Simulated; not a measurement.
All-electron atom: B in [He] 2s1 2p1 3p1 (not the ground configuration).

Calculated with a radial shooting solver on a logarithmic mesh with Libxc functionals: scalar-relativistic Kohn-Sham, AM05, spin-unpolarised, spherical densities, point nucleus.

Energy parts (eV):
part                     energy
total                  -652.348
kinetic                 648.759
electron-nucleus      -1486.776
Hartree                 277.225
exchange-correlation    -91.557

Orbitals (lengths in bohr, moments of r in powers of bohr; <r^-3> diverges for s and p1/2; r(90%) holds 90 % of the orbital's charge):
| orbital | occ. | eigenvalue (eV) | <r^-3> | <r^2> | <r^4> | r(90%) |
|---|---|---|---|---|---|---|
| 1s | 2 | -188.0933 | - | 0.1483 | 0.05859 | 0.594 |
| 2s | 1 | -15.4598 | - | 3.839 | 26.73 | 2.81 |
| 2p | 1 | -9.3755 | 1.118 | 4.387 | 41.35 | 3.10 |
| 3s | 0 | -2.0799 | - | 50.11 | 3831 | 9.75 |
| 3p | 1 | -1.2701 | 0.07347 | 69.46 | 7437 | 11.5 |
| 3d | 0 | -0.4398 | 0.003895 | 107.9 | 20260 | 14.7 |

The highest occupied level is 3p at -1.270 eV. The configuration is held as typed, so some empty levels lie below it. Summed over all electrons, <r^2> = 77.98 bohr^2, which gives a Langevin (diamagnetic) susceptibility term of -61.8 x 10^-6 cm^3/mol.

The calculation behind this took 0.1 s on one thread of Arm Neoverse N1. The host was shared with other jobs.
